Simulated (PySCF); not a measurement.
**NMR problem set**

PySCF 2.14.0 with density-fitted response routines calculation with shieldings: GIAO PBE0/pcSseg-1 and geometry from GFN2-xTB; single conformer, gas phase, relativity neglected, rapidly exchanging positions averaged.

Chemical shifts δ = σref − σ; $^{1}$H, $^{13}$C vs TMS, all at this level. Splittings of carbon signals by F and P are missing where no couplings were computed. Where no couplings were computed, multiplicities follow the n + 1 count of equivalent neighbours, and m marks all less simple cases (inequivalent or close neighbours, rings, F or P nearby). Acid and N–H amide carbonyl carbons lie up to 10 ppm further downfield in solution (hydrogen bonding). Shifts are as computed. Against solution values, carbons near 30 ppm lie about +3 ppm off and those near 130 ppm about +5 ppm. Of 1309 compounds with measured shifts, 239 miss one by over three times the rms of a fit or turn the order of signals round; such compounds aren't used in these exercises. Groups on amide-type nitrogens are kept apart (slow C–N rotation). OH and NH positions are gas-phase values without hydrogen bonding to other molecules.

(1) C$_{4}$H$_{8}$F$_{2}$O$_{2}$Si. $^{1}$H NMR (500 MHz, computed): δ 6.66 (m, 1H), 4.96 (m, 1H), 4.90 (s, 3H), 4.80 (m, 1H), 4.47 (s, 2H). $^{13}$C{$^{1}$H} NMR (computed): δ 165.0, 122.1, 93.2, 67.5. Give a structure.

(2) C$_{3}$H$_{11}$N$_{3}$OSi$_{2}$. $^{1}$H NMR (400 MHz, computed): δ 8.32 (s, 1H), 5.41 (s, 2H), 5.34 (br, 1H), 5.28 (br, 1H), 4.88 (s, 3H), 2.78 (s, 3H). $^{13}$C{$^{1}$H} NMR (computed): δ 163.8 (CH), 160.5 (C), 32.2 (CH3). Give a structure.

(3) C$_{4}$H$_{8}$F$_{2}$O$_{2}$Si. $^{1}$H NMR (400 MHz, computed): δ 6.98 (m, 1H), 4.07 (t, 3H), 3.92 (br s, 1H), 3.72 (q, 2H), 3.41 (br s, 1H). $^{13}$C{$^{1}$H} NMR (computed): δ 171.3 (C), 120.3 (CH), 64.5 (CH2), 57.4 (CH2). What is it?

## Answers

(1) SMILES C=C(CO[SiH3])OC(F)F. The formula gives 1 degree of unsaturation (no ring in the answer). 4 carbon signals for 4 carbons: no two carbons are equivalent. Carbon types of the structure: 1 × C, 1 × CH, 2 × CH2, leaving 3 H on heteroatoms. δC 165.0: alkene carbon bearing oxygen; an sp2 carbon further deshielded by the attached heteroatom. δC 122.1: sp3 CH bonded to 2 F and O; 3 electronegative neighbours deshield it. δC 93.2: β carbon of an enol-ether or enamine type C=C; the O or N lone pair pushes π density onto this β carbon and shields it. δC 67.5: allylic sp3 CH2 bonded to O; deshielded by the electronegative neighbour.

The data come from this structure; uniqueness wasn't tested.

(2) `C(/C=N\[SiH2]N(C)[SiH3])(N)=O`. Rings plus π bonds: 2 (no ring in the answer). 3 carbon signals for 3 carbons: no two carbons are equivalent. Carbon types of the structure: 1 × C, 1 × CH, 1 × CH3, leaving 7 H on heteroatoms. δC 163.8: C=N carbon. δC 160.5: amide carbonyl carbon; it is a carbonyl in resonance with an O or N lone pair, the region of acids, esters and amides. δC 32.2: methyl carbon bonded to N; the inductive effect lowers its shielding. δH 5.34, 5.28: hydrogen on an amide-type nitrogen; labile proton, position sensitive to the medium.

The shifts were computed for this structure.

(3) `InChI=1S/C4H8F2O2Si/c1-3(7-2-9)8-4(5)6/h4H,1-2H2,9H3`. The formula gives 1 degree of unsaturation (no ring in the answer). 4 carbon signals for 4 carbons: no two carbons are equivalent. Carbon types of the structure: 1 × C, 1 × CH, 2 × CH2, leaving 3 H on heteroatoms. δC 171.3: alkene carbon bearing oxygen; an sp2 carbon further deshielded by the attached heteroatom. δC 120.3: sp3 CH bonded to 2 F and O; 3 electronegative neighbours deshield it. δC 64.5: β carbon of an enol-ether or enamine type C=C; the O or N lone pair pushes π density onto this β carbon and shields it. δH 6.98: hydrogen on an sp3 CH bonded to 2 F and O; its carbon carries F and O, an electronegative neighbour.

This is the structure that produced the data.

Cost: 3 timed runs behind this (PBE0/pcSseg-1 NMR shielding; inputs of 17 to 20 atoms) took 65 s to 1.9 min of wall time each, on one thread of Arm Neoverse N1. The hosts were shared with other jobs, which can slow a run.
